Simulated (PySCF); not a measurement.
This PySCF input asks for the NMR shieldings of C5H13AlOSi; the geometry comes from GFN2-xTB.

```python
import basis_set_exchange as bse
import numpy as np
from pyscf import gto, dft
from pyscf.prop import nmr

atoms = """
C    -1.611334    1.490149    0.430321
C    -1.623115    0.265838   -0.498424
C    -1.518854   -1.044093    0.316550
C    -0.080554   -1.352526    0.775533
C     0.887961   -1.234241   -0.394457
O     1.393230    0.213752   -0.466135
Si    2.670340    0.733093    0.431578
Al    0.001430    0.000612   -1.682474
H    -2.412760    1.426707    1.169893
H    -0.664259    1.568895    0.963774
H    -1.748549    2.405559   -0.143754
H    -2.605440    0.256319   -0.992916
H    -2.181445   -1.022466    1.187703
H    -1.837198   -1.870106   -0.330254
H     0.200422   -0.670765    1.582221
H    -0.040733   -2.369281    1.173978
H     1.768923   -1.861032   -0.253672
H     3.862758    0.045327   -0.060874
H     2.643757    2.164053    0.173150
H     2.424657    0.397725    1.834023
H     0.461842    0.473422   -3.061536
"""
names = dict.fromkeys(["C", "O", "Si", "Al", "H"], "pcSseg-1")
basis = {el: gto.basis.parse(bse.get_basis(n, elements=[el], fmt="nwchem")) for el, n in names.items()}
mol = gto.M(atom=atoms, basis=basis, charge=0, verbose=0)
mf = dft.RKS(mol, xc="PBE0")
mf.grids.level = 2
mf.grids.alignment = dft.numint.BLKSIZE   # the property module wants whole blocks of grid points
mf.conv_tol = 1e-9
mf.kernel()

calc = nmr.RKS(mf)   # GIAO
C = mf.mo_coeff
Co = C[:, mf.mo_occ > 0]
resp = mf.gen_response(singlet=True, hermi=2)
def vind(x):   # induced exchange potential for any number of trial vectors
    d = np.einsum("pi,xij,qj->xpq", C, 2 * x.reshape(-1, C.shape[1], Co.shape[1]), Co, optimize=True)
    return np.einsum("xpq,pi,qj->xij", resp(d - d.transpose(0, 2, 1)), C, Co, optimize=True).ravel()
mo1, _ = nmr.rhf.solve_mo1(calc, with_cphf=vind)
sigma = calc.kernel(mo1)
for i, s in enumerate(sigma):   # ppm
    w = np.linalg.eigvalsh((s + s.T) / 2)
    print("%2d %-2s iso %8.1f  s11 %8.1f  s22 %8.1f  s33 %8.1f" % (i, mol.atom_pure_symbol(i), w.mean(), *w))
```

Question: What are the results?

Answer: 
```
 0 C  iso    170.0  s11    148.5  s22    174.2  s33    187.3
 1 C  iso    166.9  s11    160.5  s22    167.3  s33    172.9
 2 C  iso    140.2  s11    120.0  s22    145.9  s33    154.6
 3 C  iso    152.2  s11    136.1  s22    146.0  s33    174.6
 4 C  iso     93.2  s11     39.3  s22     86.6  s33    153.6
 5 O  iso    325.3  s11    232.8  s22    340.1  s33    402.9
 6 Si iso    384.8  s11    338.5  s22    358.8  s33    457.2
 7 Al iso    429.4  s11    321.9  s22    360.7  s33    605.6
 8 H  iso     30.8  s11     26.5  s22     27.8  s33     38.0
 9 H  iso     30.6  s11     25.4  s22     31.8  s33     34.6
10 H  iso     30.5  s11     25.9  s22     27.8  s33     37.8
11 H  iso     30.7  s11     25.3  s22     29.4  s33     37.5
12 H  iso     30.0  s11     25.3  s22     28.3  s33     36.5
13 H  iso     29.9  s11     25.0  s22     28.3  s33     36.4
14 H  iso     29.6  s11     26.3  s22     29.1  s33     33.4
15 H  iso     29.9  s11     24.2  s22     28.6  s33     36.9
16 H  iso     27.2  s11     21.6  s22     28.5  s33     31.5
17 H  iso     26.9  s11     23.1  s22     24.8  s33     32.8
18 H  iso     26.7  s11     22.6  s22     25.0  s33     32.5
19 H  iso     26.6  s11     22.6  s22     26.2  s33     31.0
20 H  iso     27.5  s11     23.1  s22     24.7  s33     34.6
```

These numbers come from an equivalent density-fitted implementation of the same equations, which agrees with the script to about 0.01 ppm for H and up to a few tenths of a ppm for heavy atoms, so last digits may differ.

Size and cost of the density-fitted run: 215 basis functions, 48 s wall time on 1 thread of an Arm Neoverse V1, shared host; peak memory 0.98 GiB.
